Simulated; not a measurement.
Basis sets compared for GeH2Me(NMeEt) (C4H13GeN). The state is a singlet with charge 0. Geometry B3LYP-D4/def2-SVP. The program on 4 threads of Arm Neoverse V2 on a shared host; times are rough, and most runs start from earlier orbitals.

Cartesian coordinates in Å:
```
Ge 1.430 0.395 -0.209
H 2.014 0.213 1.224
H 2.149 -0.585 -1.163
C 1.667 2.262 -0.761
H 1.248 2.952 -0.013
H 1.167 2.435 -1.726
H 2.739 2.486 -0.870
N -0.368 -0.032 -0.332
C -1.346 0.842 0.282
C -0.758 -1.431 -0.418
C -0.799 -2.198 0.910
H -2.330 0.725 -0.213
H -1.508 0.671 1.368
H -1.052 1.898 0.162
H -1.757 -1.484 -0.896
H -0.065 -1.944 -1.108
H -1.115 -3.243 0.750
H 0.193 -2.215 1.390
H -1.507 -1.743 1.622
```

Binding counts from free atoms (Ge triplet, H doublet, C triplet, N quartet) in the same basis, without a counterpoise term.

```csv
level,functions,energy (Eh),HOMO (eV),LUMO (eV),binding per atom (eV),wall time
PBE-D4/def2-SVP,167,-2290.9762,-4.52,0.60,3.84,2.1 s
PBE0-D4/def2-SVP,167,-2291.0744,-5.87,1.45,3.80,3.2 s
```

(1) Estimate the rows for PBE-D4/def2-TZVP, PBE0-D4/def2-TZVP.

Results:

(1) 
| level | functions | energy (Eh) | HOMO (eV) | LUMO (eV) | binding per atom (eV) | wall time |
| --- | --- | --- | --- | --- | --- | --- |
| PBE-D4/def2-TZVP | 281 | -2291.4752 | -4.67 | 0.25 | 3.81 | 3.6 s |
| PBE0-D4/def2-TZVP | 281 | -2291.5659 | -5.97 | 1.05 | 3.77 | 6.5 s |
